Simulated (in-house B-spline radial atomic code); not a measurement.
What moves the levels of Bh ([Rn] 5f14 6d5 7s2)? Computed with a B-spline radial code for spherical atoms: Dirac-Hartree-Fock, average of configuration, Fermi nucleus of rms radius 5.97332 fm.

Baseline run (computed): total energy -41769.9272 hartree, 1s1/2 at -6256.229 hartree, 6d5/2 at -7.8612 eV with <r> = 2.241 bohr.

Scaling the speed of light c (a factor of 100 is close to the non-relativistic limit):

```csv
c/c0,ΔE (hartree),6d5/2 level (eV),6d5/2 <r> (bohr)
0.95,-869.2,-7.35652,2.285
0.98,-318.98,-7.6668,2.257
1.02,287.37,-8.04577,2.226
2,4097.3,-11.3948,2.035
100,5037.9,-12.4853,1.991
```

Changing the nucleus:

```json
{"nucleus": "Gaussian nucleus of rms radius 5.97332 fm", "ΔE (eV)": "-27.3"}
{"nucleus": "uniform spherical nucleus of rms radius 5.97332 fm", "ΔE (eV)": "5.15"}
{"nucleus": "Gaussian nucleus of rms radius 0.01 fm", "ΔE (eV)": "-2500"}
{"nucleus": "Fermi nucleus of rms radius 5.8539 fm", "ΔE (eV)": "-61"}
{"nucleus": "Fermi nucleus of rms radius 6.0928 fm", "ΔE (eV)": "61.2"}
```

A larger nucleus binds the electrons less, roughly as the density at the nucleus times the change of the nuclear <r²>. At equal rms radius the shape enters only through higher moments. A radius of 0.01 fm is nearly a point.

The nuclear charge is raised by 0.1. What does the Hellmann-Feynman theorem predict for the energy, and what is found?

dE/dZ ≈ -Σ<1/r>, which is -1057.29 at the start and -1059.38 at the end; their mean times 0.1 is -105.83 hartree, and the two runs differ by -105.78 hartree. The gap comes from the finite nucleus, inside which the potential is weaker than 1/r.

Cost: 12 timed runs behind this needed 0.9 to 2.9 s of wall time each (median 1.7 s), on one thread (processor not recorded).
